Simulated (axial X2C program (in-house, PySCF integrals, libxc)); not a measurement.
**NaAt⁻: properties at the nuclei**

Computed with an axial X2C code built on PySCF integrals: two-component X2C with atomic mean-field Coulomb and Gaunt terms, Gaussian nuclei, basis At dyall-acv3z, Na dyall-av3z with contracted cores.

R = 3.039 Å (near the PBE0 minimum at charge -1 of the determinant lowest at the starting distance; the state shown can have its own minimum elsewhere).

Determinant lowest in the PBE0 search, Ω = 1/2 (⟨Sz⟩ = 0.50, ⟨Lz⟩ = 0.00 at PBE0), spin on the atoms At 0.02, Na 0.48:

```csv
level,Eeff magnitude (GV/cm),Ws magnitude At (kHz),A∥/gI At (MHz),qzz At (a.u.),A∥/gI Na (MHz),qzz Na (a.u.)
PBE0,6.9,18,365,2.24,248,-0.17
HF,4.8,12.4,246,1.49,202,-0.19
BHandHLYP,7.43,19.3,400,2.00,282,-0.18
r2SCAN,8.78,22.8,364,1.91,269,-0.17
B3LYP,7.4,19.3,419,2.16,293,-0.17
```

Determinant 1.03 eV from it at PBE0 and this distance, Ω = 3/2 (⟨Sz⟩ = 0.50, ⟨Lz⟩ = 1.00 at PBE0), spin on the atoms At -0.01, Na 0.51:

```
    level  Eeff magnitude (GV/cm)  Ws magnitude At (kHz)  A∥/gI At (MHz)  qzz At (a.u.)  A∥/gI Na (MHz)  qzz Na (a.u.)
     PBE0                  0.0372                 0.0255            6.36           5.90            2.24          -0.09
       HF                 0.00419                0.00659            5.72           4.55            1.26          -0.12
BHandHLYP                  0.0586                 0.0711            5.13           5.72            0.31          -0.10
   r2SCAN                   0.208                  0.205            5.02           5.19            3.25          -0.10
    B3LYP                  0.0331                 0.0465            6.23           6.14             1.4          -0.08
```

Eeff is the effective electric field on the electron electric dipole moment in this Ω state and Ws the scalar–pseudoscalar constant of the nucleus named (defined with the proton number Z and per Ω); A∥ (defined per Ω) follows by multiplying with gI = μI/(I μN); qzz is the electric field gradient, eQq0 = 234.96 MHz × Q/barn × qzz. The operators were transformed with the bare-nucleus X2C matrices; with these basis sets, hyperfine constants and field gradients can be off by tens of per cent, and where levels differ in sign neither size nor sign is settled.

Q: With gI(23Na) = 1.4783, Q(23Na) = 0.104 barn (g factors from the IAEA table of nuclear moments by Stone; Q from Pyykkö, Mol. Phys. 2018), turn the PBE0 values of the first state into constants in MHz.

A: A∥(23Na) = 248 × 1.4783 = 367 MHz; eQq0(23Na) = 234.96 × (0.104) × (-0.17) = -4.15 MHz.

Each state is one determinant with collinear spin. Unrestricted Hartree–Fock can overshoot spin polarisation at the nuclei. In the state Ω = 3/2 the sign of Eeff differs between levels (HF, BHandHLYP, r2SCAN, B3LYP against PBE0). For an anion, determinants above electron detachment, or with a positive highest level, are held by the basis set. Where Eeff spreads by more than a factor of two the levels disagree and none is to be relied on. The search compared states at one distance, so a state with another bond length can lie lower. The sign of Ws at At differs between levels in the second state. Further determinants of the search, some of them spin-mixed, are not shown. PBE0 term energies can be off by some tenths of an eV.

Of two timed runs behind this (inputs of 2 atoms), the shorter needed 6.2 s of wall time and the longer 6.7 s, on one thread of Intel Xeon 6975P-C (Granite Rapids). The hosts were shared with other jobs, which can slow a run.
